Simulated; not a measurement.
Reactions of CH7BSSi, SMILES `CB[SiH2]S`.

Computed with an electronic-structure code on PBE0-D4/def2-TZVP structures; ΔE is electronic, products minus reactants. CCSD(T)/CBS adds triple-zeta CCSD(T) − MP2 to the extrapolated MP2 energy (def2 sets, frozen cores). This one scheme is used for every species. One conformer a species, not always the lowest.

Q: Order these by ΔE at CCSD(T)/CBS, lowest first. (An estimate is asked.)
A. `CB[SiH2]S` + NH₃ → `CB[SiH2]N` + H₂S
B. `CB[SiH2]S` + `F[Si]1([AlH2])C[SiH2]1` → `CB[SiH2][AlH2]` + `F[Si]1(S)C[SiH2]1`
C. `CB[SiH2]S` + `NBN` → `CBNBN` + `[SiH3]S`
D. `CB[SiH2]S` + `CC(C)CCO` → `OCC[SiH2]S` + `CBC(C)C`
E. `CB[SiH2]S` → `BC[SiH2]S`
F. `CB[SiH2]S` + CH₃OH → `CO[SiH2]S` + `BC`
G. `CB[SiH2]S` + `N[SiH3]` → `[SiH3]N[SiH2]S` + `BC`
H. `CB[SiH2]S` + `BS` → `BS[SiH2]BC` + H₂S

A: C (-1.48 eV), F (-1.13 eV), G (-0.87 eV), D (-0.51 eV), E (-0.32 eV), H (+0.05 eV), A (+0.23 eV), B (+0.39 eV).

Largest T1 diagnostic: 0.015, for `F[Si]1([AlH2])C[SiH2]1`.

Wall-clock times of runs on species here: PBE0-D4/def2-TZVP vibrational analysis (15 runs), 2.9 s to 4.8 min each. They ran on 2 to 4 threads of various AMD EPYC and Arm Neoverse processors (where recorded), plus one NVIDIA H100 GPU for 2 of the runs. Some shared hosts and GPUs; development build.
